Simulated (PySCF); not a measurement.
Isomers of C6H11GeNSi, one conformer each; single-point electronic energies without zero-point terms and without any empirical dispersion term.

All values: PBE0/pcSseg-1 (PySCF, non-relativistic), each on one gas-phase PBE0-D3(BJ)/def2-SVP geometry that isn't relaxed in the solvent. The solvent is an IEF-PCM continuum (cavity from Bondi-type radii × 1.2). Only the electrostatic response of the medium enters. Spin–orbit coupling is left out although an atom past zinc is present.

| isomer | relative energy, gas (kJ/mol) | dipole (D) |
| --- | --- | --- |
| `[GeH3][CH2][SiH2]c1ccncc1` | 0.0 | 2.24 |
| `c1nc([C@@H]([SiH3])[GeH3])ccc1` | 12.8 | 2.53 |

Problem. How do the relative energies look in tetrahydrofuran (ε = 7.426)?

Solution. 
```json
{"isomer": "`[GeH3][CH2][SiH2]c1ccncc1`", "relative energy, solvent (kJ/mol)": "0.0", "E(solvent) − E(gas) (kJ/mol)": "-16.6", "dipole in solvent (D)": "3.01"}
{"isomer": "`c1nc([C@@H]([SiH3])[GeH3])ccc1`", "relative energy, solvent (kJ/mol)": "16.4", "E(solvent) − E(gas) (kJ/mol)": "-13.0", "dipole in solvent (D)": "3.28"}
```

The order is unchanged. Conformers: `[GeH3:1][CH2:2][SiH2:3][c:4]1[cH:5][cH:6][n:7][cH:8][cH:9]1` with Ge1–C2–Si3–C4 54°, C2–Si3–C4–C5 87°; `[SiH3:1][C@@H:2]([GeH3:3])[c:4]1[cH:5][cH:6][cH:7][cH:8][n:9]1` with Si1–C2–C4–C5 78°. `[GeH3][CH2][SiH2]c1ccncc1` gains most from the continuum, while `c1nc([C@@H]([SiH3])[GeH3])ccc1` has the largest gas-phase dipole. The gains span 3.6 kJ/mol, the gas-phase energies 12.8 kJ/mol.

Run times: 4 timed runs behind this (PBE0/pcSseg-1 NMR shielding; inputs of 20 atoms) took 51 s to 2.9 min of wall time each, on one thread of Arm Neoverse V2 or Intel Xeon at 2.5 GHz. The hosts were shared, so the times are rough.
